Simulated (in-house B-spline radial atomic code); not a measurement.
Successive ionisation energies of plutonium; each step leads to the configuration of the next row (after the last: [He] 2s2 2p3). NIST's values go from ground level to ground level; the uncertainty of those that are theory runs from under 0.1 % in few-electron ions to several per cent in heavy many-electron ones. Computed with an all-electron radial atomic-structure program (B-spline basis): non-relativistic Hartree-Fock, average of the configuration, point nuclei.

This level leaves out relativity, spin-orbit splitting included, which matters for heavy ions.

| ion | configuration | ionisation energy (eV) | tabulated value (eV) | tabulated kind | computed minus tabulated (eV) | highest orbital | largest mean radius (bohr) |
| --- | --- | --- | --- | --- | --- | --- | --- |
| Pu67+ | [Ar] 3d9 | 8031.1 | 7990 | tabulated theory | 41 | 3d | 0.1618 |
| Pu68+ | [Ar] 3d8 | 8206.0 | 8170 | tabulated theory | 36 | 3d | 0.16117 |
| Pu69+ | [Ar] 3d7 | 8382.3 | 8360 | tabulated theory | 22 | 3d | 0.16055 |
| Pu70+ | [Ar] 3d6 | 8560.1 | 8540 | tabulated theory | 20 | 3d | 0.15993 |
| Pu71+ | [Ar] 3d5 | 8739.4 | 8710 | tabulated theory | 29 | 3d | 0.15932 |
| Pu72+ | [Ar] 3d4 | 8920.1 | 9130 | tabulated theory | -210 | 3d | 0.15871 |
| Pu73+ | [Ar] 3d3 | ? | ? | tabulated theory | ? | ? | ? |
| Pu74+ | [Ar] 3d2 | ? | ? | tabulated theory | ? | ? | ? |
| Pu75+ | [Ar] 3d1 | 9471.1 | 9700 | tabulated theory | -229 | 3d | 0.1569 |
| Pu76+ | [Ne] 3s2 3p6 | 9956.8 | 10230 | tabulated theory | -273 | 3p | 0.1563 |
| Pu77+ | [Ne] 3s2 3p5 | 10114.6 | 10390 | tabulated theory | -275 | 3p | 0.15586 |
| Pu78+ | [Ne] 3s2 3p4 | 10273.3 | 10570 | tabulated theory | -297 | 3p | 0.15543 |
| Pu79+ | [Ne] 3s2 3p3 | 10432.9 | 10730 | tabulated theory | -297 | 3p | 0.15499 |
| Pu80+ | [Ne] 3s2 3p2 | 10593.2 | 12060 | tabulated theory | -1467 | 3p | 0.15456 |
| Pu81+ | [Ne] 3s2 3p1 | 10754.5 | 12260 | tabulated theory | -1506 | 3p | 0.15413 |
| Pu82+ | [Ne] 3s2 | 11059.8 | 12660 | tabulated theory | -1600 | 3s | 0.15371 |
| Pu83+ | [Ne] 3s1 | ? | ? | tabulated theory | ? | ? | ? |
| Pu84+ | [He] 2s2 2p6 | 25987.3 | 26480 | tabulated theory | -493 | 2p | 0.066143 |
| Pu85+ | [He] 2s2 2p5 | 26409.7 | 26920 | tabulated theory | -510 | 2p | 0.065929 |
| Pu86+ | [He] 2s2 2p4 | 26834.8 | 27400 | tabulated theory | -565 | 2p | 0.065716 |

(1) Fill in the row of Pu73+.

(2) Fill in the row of Pu74+.

(3) Fill in the row of Pu83+.

(4) Where is the largest jump?

Answers

(1) ionisation energy (eV): 9102.3; tabulated value (eV): 9310; computed minus tabulated (eV): -208; highest orbital: 3d; largest mean radius (bohr): 0.1581.

(2) ionisation energy (eV): 9286.0; tabulated value (eV): 9520; computed minus tabulated (eV): -234; highest orbital: 3d; largest mean radius (bohr): 0.1575.

(3) ionisation energy (eV): 11218.7; tabulated value (eV): 12840; computed minus tabulated (eV): -1621; highest orbital: 3s; largest mean radius (bohr): 0.15323.

(4) From Pu83+ to Pu84+, by a factor of 2.32 (11219 to 25987 eV); the highest orbital goes from 3s to 2p.

Cost: 21 timed runs behind this needed 0.02 to 0.05 s of wall time each (median 0.04 s), on one thread (processor not recorded).
